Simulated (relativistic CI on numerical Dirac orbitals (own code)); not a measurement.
Radial parameters of Bk XXI

Method of calculation: Dirac-Coulomb-Breit CI, KLI orbitals optimised for each configuration, model QED (radiative potential, 1s self-energy scaled to tabulated hydrogen-like ionisation energies), unscaled Slater integrals (own radial code, finite nucleus).

Slater integrals F^k, G^k are unscaled and averaged over j, outside the closed core [Kr] 4d10 4f14; ζ comes from projecting the Hamiltonian with its Breit term on Σ l·s of the shell.

- 5s²5p⁶5d⁹: ζ(5d) = 43575 cm⁻¹; <r>(5d) = 0.7294, <r^2>(5d) = 0.5979 (bohr units).
- 5s²5p⁶5d⁸5f: F^2(5d,5d) = 143940, F^4(5d,5d) = 99246, ζ(5d) = 43818, F^2(5d,5f) = 130440, F^4(5d,5f) = 88423, G^1(5d,5f) = 161410, G^3(5d,5f) = 102860, G^5(5d,5f) = 74785, ζ(5f) = 6035 cm⁻¹; <r>(5d) = 0.7284, <r^2>(5d) = 0.5964, <r>(5f) = 0.8318, <r^2>(5f) = 0.7844 (bohr units).
- 5s²5p⁵5d¹⁰: ζ(5p) = 449910 cm⁻¹; <r>(5p) = 0.651, <r^2>(5p) = 0.475 (bohr units).

**Question.** Give the Racah parameters of the d shell in 5s²5p⁶5d⁸5f.

**Answer.** B = F²/49 − 5F⁴/441 = 1812 cm⁻¹ and C = 35F⁴/441 = 7877 cm⁻¹.

In this model ζ of a weakly bound d, f or g electron outside closed shells comes out too small, for d by up to a factor of two or three and at times with the wrong sign; that of an outer p electron is too small as well.

Averages of the first 10 configurations, taken without configuration mixing, which lowers the lowest level and can move excited configurations by several eV; other configurations of the list can lie among them:

| Configuration | Parity | States | Average energy above the lowest level (eV) |
| --- | --- | --- | --- |
| 5s²5p⁶5d⁹ | even | 10 | 6.7 |
| 5s²5p⁶5d⁸5f | odd | 630 | 148.4 |
| 5s²5p⁵5d¹⁰ | odd | 6 | 165.7 |
| 5s²5p⁶5d⁸6s | even | 90 | 131.1 |
| 5s²5p⁶5d⁸5g | even | 810 | 273.9 |
| 5s5p⁶5d¹⁰ | even | 2 | 300.5 |
| 5s²5p⁶5d⁸6p | odd | 270 | 181.8 |
| 5s²5p⁵5d⁹5f | even | 840 | 306.3 |
| 5s²5p⁶5d⁷5f6s | odd | 3360 | 274.4 |
| 5s²5p⁶5d⁷6s6p | odd | 1440 | 308.1 |

The calculation behind this took 1.7 s of wall time on one thread of Intel Xeon 6975P-C (Granite Rapids). The host was shared with other jobs, which can slow a run.
